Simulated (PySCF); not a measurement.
C5H11O3, charge -1, singlet, geometry from GFN2-xTB (a state made from the parent by changing its charge) (in this run its highest filled SCF level lies above zero, so its values depend strongly on the basis, on diffuse functions most of all); PBE0/STO-3G in PySCF.

Here is a job for PySCF.
```python
from pyscf import gto, scf, dft

mol = gto.M(
    atom='''
C    -3.93813186    0.42639056   -0.18092036
O    -2.66673274    0.37620914    0.39975709
C    -1.67106276   -0.04251117   -0.51103363
C    -0.30625530   -0.04512537    0.17319723
O     0.62913748   -0.50248614   -0.75970812
C     1.92040989   -0.78570668   -0.19492530
C     2.73596814    0.41856462    0.40718386
O     3.94841891    0.08901534    0.74170506
H    -4.25123502   -0.56067449   -0.54990048
H    -3.96872453    1.13338012   -1.02186076
H    -4.62798104    0.75731419    0.59446895
H    -1.89534388   -1.05535982   -0.88046116
H    -1.63840267    0.63301139   -1.37882993
H    -0.33803835   -0.70667956    1.05412469
H    -0.07216048    0.96936563    0.52334192
H     2.49653426   -1.20090522   -1.02455141
H     1.81384710   -1.56113191    0.57912330
H     2.65500603    1.24483778   -0.38776092
H     2.09434067    0.81526367    1.27726250
''',
    basis='sto-3g',
    charge=-1,
    verbose=4,
)

mf = dft.RKS(mol)
mf.xc = 'pbe0'
mf.diis_space = 12
mf.kernel()
```

**Question.** Predict the main parts of the log of this PySCF run.

**Answer.** 
```
PySCF version 2.14.0

[INPUT] verbose = 4
[INPUT] num. atoms = 19
[INPUT] num. electrons = 66
[INPUT] charge = -1
[INPUT] spin (= nelec alpha-beta = 2S) = 0
[INPUT] symmetry False subgroup None
[INPUT] Mole.unit = angstrom
[INPUT] Symbol           X                Y                Z      unit          X                Y                Z       unit  Magmom
[INPUT]  1 C     -3.938131860000   0.426390560000  -0.180920360000 AA   -7.441990657824   0.805761380500  -0.341889930758 Bohr   0.0
[INPUT]  2 O     -2.666732740000   0.376209140000   0.399757090000 AA   -5.039394526011   0.710932240158   0.755431416453 Bohr   0.0
[INPUT]  3 C     -1.671062760000  -0.042511170000  -0.511033630000 AA   -3.157850953360  -0.080334468535  -0.965713601142 Bohr   0.0
[INPUT]  4 C     -0.306255300000  -0.045125370000   0.173197230000 AA   -0.578738641197  -0.085274590570   0.327295330233 Bohr   0.0
[INPUT]  5 O      0.629137480000  -0.502486140000  -0.759708120000 AA    1.188897531899  -0.949561185990  -1.435640281408 Bohr   0.0
[INPUT]  6 C      1.920409890000  -0.785706680000  -0.194925300000 AA    3.629048739006  -1.484770439441  -0.368355431749 Bohr   0.0
[INPUT]  7 C      2.735968140000   0.418564620000   0.407183860000 AA    5.170230470136   0.790972497233   0.769465977743 Bohr   0.0
[INPUT]  8 O      3.948418910000   0.089015340000   0.741705060000 AA    7.461430364954   0.168214613485   1.401619428604 Bohr   0.0
[INPUT]  9 H     -4.251235020000  -0.560674490000  -0.549900480000 AA   -8.033669878960  -1.059521231130  -1.039161302967 Bohr   0.0
[INPUT] 10 H     -3.968724530000   1.133380120000  -1.021860760000 AA   -7.499802425543   2.141778021827  -1.931036973840 Bohr   0.0
[INPUT] 11 H     -4.627981040000   0.757314190000   0.594468950000 AA   -8.745616675280   1.431116409347   1.123383505058 Bohr   0.0
[INPUT] 12 H     -1.895343880000  -1.055359820000  -0.880461160000 AA   -3.581680845071  -1.994341022670  -1.663830455717 Bohr   0.0
[INPUT] 13 H     -1.638402670000   0.633011390000  -1.378829930000 AA   -3.096132328056   1.196218160830  -2.605610940053 Bohr   0.0
[INPUT] 14 H     -0.338038350000  -0.706679560000   1.054124690000 AA   -0.638799901100  -1.335430826228   1.992006965242 Bohr   0.0
[INPUT] 15 H     -0.072160480000   0.969365630000   0.523341920000 AA   -0.136363544217   1.831835555266   0.988972898304 Bohr   0.0
[INPUT] 16 H      2.496534260000  -1.200905220000  -1.024551410000 AA    4.717766011994  -2.269381967361  -1.936121565437 Bohr   0.0
[INPUT] 17 H      1.813847100000  -1.561131910000   0.579123300000 AA    3.427674250837  -2.950111754219   1.094384429354 Bohr   0.0
[INPUT] 18 H      2.655006030000   1.244837780000  -0.387760920000 AA    5.017234255769   2.352402473712  -0.732761940609 Bohr   0.0
[INPUT] 19 H      2.094340670000   0.815263670000   1.277262500000 AA    3.957730277838   1.540625055608   2.413676314177 Bohr   0.0

nuclear repulsion = 380.482260538113
number of shells = 35
number of NR pGTOs = 153
number of NR cGTOs = 51
basis = sto-3g
ecp = {}

******** <class 'pyscf.dft.rks.RKS'> ********
method = RKS
initial guess = minao
damping factor = 0
level_shift factor = 0
DIIS = <class 'pyscf.scf.diis.CDIIS'>
diis_start_cycle = 1
diis_space = 12
diis_damp = 0
SCF conv_tol = 1e-09
SCF conv_tol_grad = None
SCF max_cycles = 50
direct_scf = True
direct_scf_tol = 1e-13
XC library pyscf.dft.libxc version 7.1.2
    S. Lehtola, C. Steigemann, M. J. T. Oliveira, and M. A. L. Marques,  SoftwareX 7, 1–5 (2018)
XC functionals = pbe0
    C. Adamo and V. Barone,  J. Chem. Phys. 110, 6158 (1999)
    M. Ernzerhof and G. E. Scuseria,  J. Chem. Phys. 110, 5029 (1999)
radial grids:
    Treutler-Ahlrichs [JCP 102, 346 (1995); DOI:10.1063/1.469408] (M4) radial grids

becke partition: Becke, JCP 88, 2547 (1988); DOI:10.1063/1.454033
pruning grids: <function nwchem_prune>
grids dens level: 3
symmetrized grids: False
atomic radii adjust function: <function treutler_atomic_radii_adjust>
small_rho_cutoff = 0
Set gradient conv threshold to 3.16228e-05
Initial guess from minao.
tot grids = 220728
init E= -417.731861398596
  HOMO = -0.27148653017781  LUMO = 0.117016562006915  gap/eV = 10.57171
cycle= 1 E= -416.41036957455  delta_E= 1.32  |g|= 0.781  |ddm|=  5.4
  HOMO = 0.467053789575972  LUMO = 0.479542924379975  gap/eV = 0.33985
cycle= 2 E= -413.700352555247  delta_E= 2.71  |g|= 2.35  |ddm|=  5.9
  HOMO = 0.184024437971385  LUMO = 0.509643919593329  gap/eV = 8.86056
cycle= 3 E= -416.582938165539  delta_E= -2.88  |g|= 0.453  |ddm|= 5.56
  HOMO = 0.262116591431974  LUMO = 0.42712214129531  gap/eV = 4.49003
cycle= 4 E= -416.653919885566  delta_E= -0.071  |g|= 0.0692  |ddm|= 0.711
  HOMO = 0.275837666065071  LUMO = 0.407216104914875  gap/eV = 3.57499
cycle= 5 E= -416.655514313259  delta_E= -0.00159  |g|= 0.0432  |ddm|= 0.166
  HOMO = 0.280412780368823  LUMO = 0.413754899555073  gap/eV = 3.62842
cycle= 6 E= -416.656115129156  delta_E= -0.000601  |g|= 0.00668  |ddm|= 0.0673
  HOMO = 0.281033669553342  LUMO = 0.413379147595077  gap/eV = 3.60130
cycle= 7 E= -416.656132083864  delta_E= -1.7e-05  |g|= 0.00148  |ddm|= 0.0141
  HOMO = 0.280614786004607  LUMO = 0.413400217269623  gap/eV = 3.61328
cycle= 8 E= -416.656132824014  delta_E= -7.4e-07  |g|= 0.000322  |ddm|= 0.0027
  HOMO = 0.280686789746593  LUMO = 0.413390161968969  gap/eV = 3.61104
cycle= 9 E= -416.656132857795  delta_E= -3.38e-08  |g|= 7.23e-05  |ddm|= 0.000575
  HOMO = 0.280690286885025  LUMO = 0.413389246484185  gap/eV = 3.61092
cycle= 10 E= -416.656132859381  delta_E= -1.59e-09  |g|= 1.97e-05  |ddm|= 0.000115
  HOMO = 0.280684035253548  LUMO = 0.413389508768841  gap/eV = 3.61110
cycle= 11 E= -416.65613285952  delta_E= -1.39e-10  |g|= 4.63e-06  |ddm|= 3.94e-05
  HOMO = 0.28068191622388  LUMO = 0.413390050782918  gap/eV = 3.61117
Extra cycle  E= -416.656132859521  delta_E= -3.41e-13  |g|= 4.88e-06  |ddm|= 1.43e-05
converged SCF energy = -416.656132859521
```
